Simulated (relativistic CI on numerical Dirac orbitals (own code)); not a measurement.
Mc78+: q coefficients and field-shift factors

These numbers are calculated, not measured: Dirac-Coulomb-Breit CI, orbitals from a KLI potential per configuration, derivatives by finite differences, unscaled Slater integrals, QED left out (own radial code, finite nucleus).

Configuration list (outside the closed core [Ar] 3d10): 4s²4p⁶4d, 4s²4p⁶4f, 4s²4p⁵4d², 4s²4p⁴4d³, 4s²4p⁵4d4f, 4s4p⁶4d², 4s²4p⁵4f², 4s4p⁶4d4f. Levels of other configurations are missing.

With x = (α/α₀)² − 1 an excitation energy changes as ω = ω₀ + qx; K = 2q/ω₀ is the relative enhancement. Terms are leading LS components, so labels can repeat. The field-shift factor is F = δν/δ⟨r²⟩ for the transition from the lowest level.

Lowest level 4s²4p⁶4d ²D3/2.

| Level | ω₀ (cm⁻¹) | q (cm⁻¹) | K | F (GHz/fm²) |
| --- | --- | --- | --- | --- |
| 4s²4p⁶4d ²D5/2 | 1505809 | 1.59e+06 | 2.11 | 556 |
| 4s²4p⁵4d² ⁴D°3/2 | 2578527 | 245500 | 0.19 | 691 |
| 4s²4p⁵4d² ⁴D°1/2 | 2621152 | 265800 | 0.203 | 709 |
| 4s²4p⁵4d² ⁴F°5/2 | 2638488 | 250300 | 0.19 | 691 |
| 4s²4p⁵4d² ²G°7/2 | 2648233 | 241700 | 0.183 | 677 |
| 4s²4p⁵4d² ²P°3/2 | 2786032 | 260200 | 0.187 | 706 |
| 4s²4p⁵4d² ⁴D°5/2 | 4033449 | 1.826e+06 | 0.906 | 1250 |
| 4s²4p⁵4d² ⁴G°9/2 | 4077138 | 1.825e+06 | 0.895 | 1230 |
| 4s²4p⁵4d² ⁴F°7/2 | 4096090 | 1.832e+06 | 0.894 | 1250 |
| 4s²4p⁵4d² ⁴D°3/2 | 4129828 | 1.836e+06 | 0.889 | 1270 |
| 4s²4p⁵4d² ⁴P°5/2 | 4133183 | 1.833e+06 | 0.887 | 1260 |
| 4s²4p⁵4d² ²H°11/2 | 4145102 | 1.822e+06 | 0.879 | 1230 |
| 4s²4p⁵4d² ²G°7/2 | 4154612 | 1.826e+06 | 0.879 | 1260 |
| 4s²4p⁵4d² ²S°1/2 | 4188978 | 1.832e+06 | 0.875 | 1270 |
| 4s²4p⁵4d² ²G°7/2 | 4230086 | 1.831e+06 | 0.866 | 1280 |
| 4s²4p⁵4d² ⁴D°5/2 | 4231907 | 1.828e+06 | 0.864 | 1270 |
| 4s²4p⁵4d² ⁴S°3/2 | 4257169 | 1.838e+06 | 0.863 | 1280 |
| 4s²4p⁵4d² ²G°9/2 | 4266412 | 1.827e+06 | 0.857 | 1270 |
| 4s²4p⁵4d² ²F°5/2 | 4298673 | 1.721e+06 | 0.801 | 1290 |
| 4s²4p⁵4d² ²D°3/2 | 4466684 | 1.871e+06 | 0.838 | 1200 |
| 4s²4p⁵4d² ²P°1/2 | 4533240 | 1.843e+06 | 0.813 | 1240 |
| 4s²4p⁶4f ²F°5/2 | 4764598 | 1.716e+06 | 0.72 | 1320 |
| 4s²4p⁶4f ²F°7/2 | 5012947 | 2.1e+06 | 0.838 | 1530 |

At this charge energies of transitions that change n are usually good to better than 1 %, and those within a shell (Δn = 0) to a few per cent.
